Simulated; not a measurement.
Question: These are the eigenvalues of the occupied orbitals of an atom or ion with whole-number occupations (hartree). Calculated with a radial shooting solver on a logarithmic mesh with Libxc functionals: non-relativistic Kohn-Sham, TPSS, spin-polarised, spherical densities, point nucleus; meta-GGA in the generalised Kohn-Sham scheme.

orbital  eigenvalue
1s up     -3208.967
1s down   -3208.967
2s up     -547.4293
2s down   -547.4291
2p up     -528.0697
2p down   -528.0692
3s up     -133.8765
3s down   -133.8761
3p up     -124.5834
3p down   -124.5828
3d up     -107.2940
3d down   -107.2935
4s up     -31.71296
4s down   -31.71232
4p up     -27.53953
4p down   -27.53877
4d up     -19.82295
4d down   -19.82205
4f up      -9.28012
4f down    -9.27906
5s up      -6.26766
5s down    -6.26524
5p up      -4.77409
5p down    -4.77170
5d up      -2.25604
5d down    -2.25219
6s up      -0.94911
6s down    -0.92373
6p up      -0.59963
6p down    -0.57425

Which element is it, and in what charge state? The configuration may be excited. Open shells, if any, are filled with parallel spins first.

Answer: Z = 86, radon, charge +1: Rn+ in [Hg] 6p5. The list shows which subshells hold electrons but not how many an open one holds; the 1s level, -3209 hartree, gives Z - s = 80.1 by -(Z - s)^2/2, which with screening narrows Z to a few neighbours, and the depths of the outer levels then fix element, charge and occupations together.

The run behind this needed 0.22 s (wall time) on one thread (processor not recorded).
